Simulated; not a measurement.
Reactions of C$_{2}$H$_{9}$B$_{2}$N, SMILES `BN(C)BC`.

Gas-phase electronic energies from the program, PBE0-D4/def2-TZVP geometries. CCSD(T)/CBS is the MP2 limit (def2-TZVPP, def2-QZVPP) plus CCSD(T) − MP2 in def2-TZVPP, frozen cores. This one scheme is used for every species. DFT in def2-TZVPP. def2 core potentials past Kr. For Ge, In outer-core shells are correlated without core-valence functions, which leaves a few kJ/mol of doubt a bond. Scalar relativity is left out up to krypton. One conformer a species, not always the lowest. Close contacts that the SMILES don't draw, and that count in the energies: S···B 2.15 Å in `CBCS`.

| reaction | CCSD(T)/CBS(def2) (kJ/mol) |
| --- | --- |
| `BN(C)BC` + `CB(C)O` → `BCB(C)O` + `CBNC` | 86 |
| `BN(C)BC` + `O[SiH2][SiH3]` → `CB[SiH](O)[SiH3]` + `BNC` | ? |
| `BN(C)BC` + `C1[O][GeH2][O]1` → `[BH2][GeH]1[O]C[O]1` + `CBNC` | 110 |
| `BN(C)BC` + `CCCOC` → `CBCOC` + `BN(C)CC` | 122 |
| `BN(C)BC` + `[SiH3][SiH2]CS` → `CBCS` + `BN(C)[SiH2][SiH3]` | 31 |
| `BN(C)BC` + `C[NH][InH2]` → `C[N](C)[InH2]` + `BN(B)C` | 73 |
| `BN(C)BC` + `CC(N)O` → `BNC(C)O` + `CBNC` | -51 |
| `BN(C)BC` + `CCC(C)C(C)C` → `BN(B)C` + `CCCC(C)C(C)C` | ? |
| `BN(C)BC` + `C[SiH2]C=O` → `B[SiH2]C=O` + `CBN(C)C` | ? |
| `BN(C)BC` + `FCOC(F)(F)F` → `BN(C)B(C)F` + `FCOC(F)F` | -181 |

Task: Fill in the missing values. (Estimate.)

Result: The calculation gave: `BN(C)BC` + `O[SiH2][SiH3]` → `CB[SiH](O)[SiH3]` + `BNC`: +114.6 kJ/mol; `BN(C)BC` + `CCC(C)C(C)C` → `BN(B)C` + `CCCC(C)C(C)C`: +46.7 kJ/mol; `BN(C)BC` + `C[SiH2]C=O` → `B[SiH2]C=O` + `CBN(C)C`: +196.6 kJ/mol.

Largest T1 diagnostic: 0.017, for `C[N](C)[InH2]`.

Wall-clock times of runs on species here (8 to 26 atoms): PBE0-D4/def2-TZVPP single point (28 runs), 0.85 to 12 s each on 2 to 6 threads, plus one NVIDIA H100 GPU for 2 of the runs; CCSD(T)/def2-TZVPP single point (28 runs), 2.4 s to 19 min each on 2 to 6 threads, plus one NVIDIA H100 GPU for 5 of the runs. They ran on various AMD EPYC, Arm Neoverse and Intel Xeon processors (where recorded). Some hosts and some GPUs were shared, so the times are rough. The program was a development build.
